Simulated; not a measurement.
# A geometry optimisation of CH5AlGeSi with B3LYP-D3(BJ)/def2-SVP

The starting geometry of this gas-phase singlet was optimised with GFN2-xTB.

```xyz
9

C    -0.9306   -0.6299    0.3820
Al    1.3114   -2.1154   -1.2690
Ge   -0.7234   -0.6783   -1.6172
Si    0.9690   -0.7277    0.6741
H    -1.4799   -1.4717    0.7985
H    -1.3988    0.2888    0.7277
H     1.3319    0.6991    0.2894
H     2.4389   -3.0120   -1.8899
H    -0.1441   -2.9120   -1.6235
```

Predict what it relaxes into with B3LYP-D3(BJ)/def2-SVP.

A new bond forms, giving a structure with H9 bridging Al2 and Ge3, given below by its coordinates. Contacts that close: Ge3–H9 (2.31 → 1.82 Å).

The energy falls by 0.40 eV over 9 steps:

| step | E − E(last) (eV) |
| --- | --- |
| 1 | 0.401 |
| 2 | 0.121 |
| 3 | 0.036 |
| 4 | 0.010 |
| 5 | 0.001 |
| 6 | 0.000 |
| 7 | 0.000 |
| 8 | 0.000 |
| 9 | 0.000 |

Final geometry (Å):

| atom | x (Å) | y (Å) | z (Å) |
| --- | --- | --- | --- |
| C | -0.9504 | -0.6729 | 0.3814 |
| Al | 1.4343 | -2.1064 | -1.2996 |
| Ge | -0.7487 | -0.8789 | -1.6669 |
| Si | 0.9234 | -0.7031 | 0.5563 |
| H | -1.4951 | -1.5107 | 0.8303 |
| H | -1.4410 | 0.2846 | 0.6069 |
| H | 1.4357 | 0.7101 | 0.4567 |
| H | 2.4767 | -3.0696 | -1.9851 |
| H | -0.2607 | -2.6122 | -1.4077 |

Frequencies at the end are all real (lowest 169 cm⁻¹). Run with an electronic-structure code, 61 s on 2 threads of Intel(R) Xeon(R) Processor @ 2.50GHz (Skylake/Cascade Lake), with other jobs on the host.
